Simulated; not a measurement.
Isolated molecules relaxed with PBE0-D4/def2-TZVP; ΔE leaves out vibrations. CCSD(T)/CBS is the MP2 limit (def2-TZVPP, def2-QZVPP) plus CCSD(T) − MP2 in def2-TZVPP, frozen cores. This one scheme is used for every species. Functionals use def2-TZVPP. Each species was taken in one conformer, which may not be the lowest.

`CBC(C)F` + `BS` → `BSBC` + `CCF`  (ligand exchange at a B–C bond)

(1) Is it downhill or uphill in electronic energy at CCSD(T)/CBS, and by how much? (An estimate is asked.)

(2) What do these levels give: PBE-D4, r2SCAN-D4, PBE0-D4, ωB97X-V, B2PLYP, r2SCAN, HF/def2-TZVPP, MP2/def2-TZVPP, CCSD(T)/def2-TZVPP, HF/def2-QZVPP, SCS-MP2/def2-QZVPP, MP2/CBS(def2)? (An estimate is asked.)

Largest T1 diagnostic among the species: 0.015.

Answers

(1) The calculation gave: Downhill: ΔE = -17.0 kcal/mol.

(2) The calculation gave: PBE-D4 -16.1, r2SCAN-D4 -16.2, PBE0-D4 -16.7, ωB97X-V -15.9, B2PLYP -17.0, r2SCAN -16.3, HF/def2-TZVPP -17.6, MP2/def2-TZVPP -18.3, CCSD(T)/def2-TZVPP -16.8, HF/def2-QZVPP -17.6, SCS-MP2/def2-QZVPP -18.0, MP2/CBS(def2) -18.5 kcal/mol.

Wall-clock times of runs on species here (5 to 13 atoms): PBE-D4/def2-TZVPP single point (4 runs), 0.66 to 2 s each on 2 to 4 threads; PBE0-D4/def2-TZVP vibrational analysis (3 runs), 8 to 72 s each on 2 threads. They ran on various AMD EPYC, Arm Neoverse and Intel Xeon processors (where recorded). Some hosts were shared, and the program was a development build.
